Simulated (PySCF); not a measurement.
## Structure from 2D NMR

Compound of formula C$_{4}$H$_{8}$O$_{3}$Si. Correlations simulated from computed shifts and the bond graph:

HSQC (one-bond C–H):
| δH | δC |
| --- | --- |
| 2.75 | 41.8 |
| 2.18 | 23.8 |

HMBC (two and three bonds, from the bond graph):
| δH | δC |
| --- | --- |
| 4.75 | 241.4, 178.7, 41.8 |
| 2.75 | 241.4 |
| 2.18 | 178.7 |

Carbons without hydrogens: δ 241.4, 178.7.

How the numbers were obtained: σ from GIAO-PBE0/pcSseg-1, geometry: GFN2-xTB, in PySCF 2.14.0 with density-fitted response routines (a single conformation, no solvent, relativity neglected, rapidly exchanging positions averaged).

Referencing at the same level of theory: $^{1}$H (σ = 31.72 ppm), $^{13}$C (σ = 186.93 ppm) vs TMS.

Exchangeable hydrogens are left out of these lists.

Work out the connectivity.

Results:

`CC(=O)O[SiH2]C(C)=O`.

Atom-mapped SMILES (the numbers label the heavy atoms): `[CH3:1][C:2](=[O:3])[O:4][SiH2:5][C:6]([CH3:7])=[O:8]`. Each H is labelled by its parent atom.

1. δC 241.4 is C6, a carbonyl carbon.
2. δC 178.7 is C2, a carbonyl carbon.
3. δC 41.8 is C7, a methyl carbon α to a carbonyl (δH 2.75).
4. δC 23.8 is C1, a methyl carbon α to a carbonyl (δH 2.18).
5. HMBC from δH 4.75 reaches the proton-free carbons C6, C2.
6. HMBC from δH 2.75 reaches the proton-free carbon C6.
7. HMBC from δH 2.18 reaches the proton-free carbon C2.

This is the structure that produced the data.

Shifts are as computed. Against solution values, carbons near 30 ppm lie about +3 ppm off and those near 130 ppm about +5 ppm. Of 1309 compounds with measured shifts, 239 miss one by over three times the rms of a fit or turn the order of signals round; such compounds aren't used in these exercises.

The PBE0/pcSseg-1 NMR shielding run behind this (16 atoms in its input) took 49 s of wall time on one thread of Arm Neoverse N1, with a peak memory of 0.83 GiB. The host was shared with other jobs.
